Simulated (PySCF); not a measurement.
Two species compared at the same levels of theory.

First species: C7H9N.
InChI=1S/C7H9N/c1-4-6-7(5-2)8-3/h4-6H,1-3H2/b7-6+

Second species: SnClMe3, C3H9ClSn.
SMILES: `[CH3][Sn]([CH3])([CH3])[Cl]`

Levels: B3LYP/def2-SVPD for dipole moment, HOMO energy, LUMO energy, HOMO–LUMO gap and static isotropic polarisability; TDDFT B3LYP/def2-SVPD for lowest singlet excitation; PBE0-D3(BJ)/def2-SVP for rotational constant A and rotational constant C. Geometries: PBE0-D3(BJ)/def2-SVP. Each species is one conformer at its optimised geometry, gas phase (atoms past krypton carry core potentials, spin–orbit coupling is left out). Electronic properties by PySCF.

Dipoles, sizes and rotational constants follow the conformer. The torsions of the flexible species, by atom-mapped SMILES:
- `[CH2:1]=[CH:2]/[CH:3]=[C:4](\[CH:5]=[CH2:6])[N:7]=[CH2:8]`: C1–C2–C3–C4 179°, C3–C4–C5–C6 -175°, C3–C4–N7–C8 -51°

```
                       property   column X   column Y
                  dipole moment     3.52 D     1.25 D
                    HOMO energy   -7.71 eV   -5.91 eV
                    LUMO energy   -0.50 eV   -1.82 eV
                  HOMO–LUMO gap    7.21 eV    4.09 eV
      lowest singlet excitation    6.35 eV    3.80 eV
static isotropic polarisability    93.8 au   113.3 au
          rotational constant A  2.382 GHz  3.101 GHz
          rotational constant C  1.638 GHz  0.960 GHz
```

Which column belongs to which species?

Column X is the second species and column Y the first. The first has 17 atoms and 58 electrons, the second 14 and 94.

How does each property change from the first species to the second?

dipole moment +2.27 D; HOMO energy -1.80 eV; LUMO energy +1.32 eV; HOMO–LUMO gap +3.12 eV; lowest singlet excitation +2.55 eV; static isotropic polarisability -19.5 au; rotational constant A -0.719 GHz; rotational constant C +0.678 GHz.

On the first: No computed singlet falls in the visible range (750 to 380 nm, 1.65 to 3.26 eV); S1 lies 0.54 eV above its blue end. The dipole equals about 4.2 × 10⁻³⁰ C·m (1 D = 3.33564 × 10⁻³⁰ C·m).

On the second: S1 lies 0.86 eV below the HOMO–LUMO gap. No computed singlet falls in the visible range (750 to 380 nm, 1.65 to 3.26 eV); S1 lies 3.09 eV above its blue end. Atoms past krypton carry effective core potentials; spin–orbit coupling is left out.

Wall times with 14 to 17 atoms in the input: PBE0-D3(BJ)/def2-SVP geometry optimisation (2 runs), 83 s to 2 min each; TDDFT B3LYP/def2-SVPD (2 runs), 59 s to 4.1 min each. They ran on one thread of AMD EPYC (where recorded). Each time covers all that its run computed. Some hosts were shared with other jobs.
